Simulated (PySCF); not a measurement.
# UHF on Rn+ (radon, charge +1)

Configuration: [Xe] 4f14 5d10 6s2 6p5, 2P determinant. Calculation: PySCF 2.14, in aug-cc-pwCVTZ-DK3 (11s10p8d5f1g, 125 functions); the spin-free X2C one-electron Hamiltonian (Gaussian nucleus).

| Property | Result |
| --- | --- |
| Total energy | -23552.784456 hartree |
| One-electron energy | -32103.8591 hartree |
| Hartree (Coulomb) energy | 8975.1461 hartree |
| Exchange energy | -424.0715 hartree |
| ⟨S²⟩ | 0.7586 |
| ⟨L²⟩ | 2.039 |
| Sum of ⟨r⟩ | 48.98 bohr |
| Sum of ⟨r²⟩ | 65.12 bohr² |
| Traceless quadrupole moment −½Σ⟨3z² − r²⟩ along its main axis | 2.25 e·bohr² |
| Langevin diamagnetic susceptibility | -51.6 ×10⁻⁶ cm³/mol |

| shell | electrons | mean orbital energy (hartree) | spread (hartree) | rms radius, mean of both spins (bohr) |
| --- | --- | --- | --- | --- |
| 1s α | 1 | -3635.44251 | 0 | 0.0169 |
| 1s β | 1 | -3635.44080 | 0 | 0.0169 |
| 2s α | 1 | -668.39068 | 0 | 0.0683 |
| 2s β | 1 | -668.39019 | 0 | 0.0683 |
| 2p α | 3 | -570.42509 | 0.00249 | 0.0635 |
| 2p β | 3 | -570.42363 | 0.00108 | 0.0635 |
| 3s α | 1 | -167.05597 | 0 | 0.174 |
| 3s β | 1 | -167.05455 | 0 | 0.174 |
| 3p α | 3 | -138.81287 | 0.00581 | 0.178 |
| 3p β | 3 | -138.81073 | 0.00044 | 0.178 |
| 3d α | 5 | -110.02160 | 0.00496 | 0.163 |
| 3d β | 5 | -110.02087 | 0.00334 | 0.163 |
| 4s α | 1 | -41.64774 | 0 | 0.378 |
| 4s β | 1 | -41.64470 | 0 | 0.378 |
| 4p α | 3 | -32.20014 | 0.01089 | 0.404 |
| 4p β | 3 | -32.19649 | 0.00180 | 0.404 |
| 4d α | 5 | -21.24019 | 0.01042 | 0.427 |
| 4d β | 5 | -21.23853 | 0.00722 | 0.427 |
| 4f α | 7 | -9.41057 | 0.01125 | 0.442 |
| 4f β | 7 | -9.40928 | 0.00882 | 0.442 |
| 5s α | 1 | -8.76211 | 0 | 0.821 |
| 5s β | 1 | -8.75359 | 0 | 0.821 |
| 5p α | 3 | -5.89125 | 0.02231 | 0.924 |
| 5p β | 3 | -5.88318 | 0.00043 | 0.924 |
| 5d α | 5 | -2.44099 | 0.02786 | 1.15 |
| 5d β | 5 | -2.43315 | 0.01267 | 1.15 |
| 6s α | 1 | -1.42638 | 0 | 2.00 |
| 6s β | 1 | -1.33723 | 0 | 2.00 |
| 6p α | 3 | -0.75948 | 0.05921 | 2.50 |
| 6p β | 2 | -0.71976 | 0 | 2.50 |

Spin-orbit coupling, absent here, splits the open shell strongly.

Densities and radii are taken from the X2C orbitals without a picture-change correction, which distorts them close to the nucleus.

Spin-orbit constants ζ (cm⁻¹) from the X2C one-electron operator on these orbitals: bare nucleus, nucleus screened by l(l+1)(2l+1)/3 electrons, and screened by the Breit-Pauli mean field of the electrons.

```csv
shell,bare,screened nucleus,mean field
2p,13470000,13160000,n/a
3p,3082000,3011000,n/a
3d,468100,413700,n/a
4p,771800,753800,n/a
4d,106100,93780,n/a
4f,23590,15910,n/a
5p,153000,149500,n/a
5d,15550,13740,n/a
6p,18510,18080,n/a
```

To first order the Landé constant is A = -18080 cm⁻¹, so the lowest level has J = 3/2 and lies 1.12 eV below the centre of the term. First order in ζ underestimates the shift of the j = l − 1/2 level at high Z.
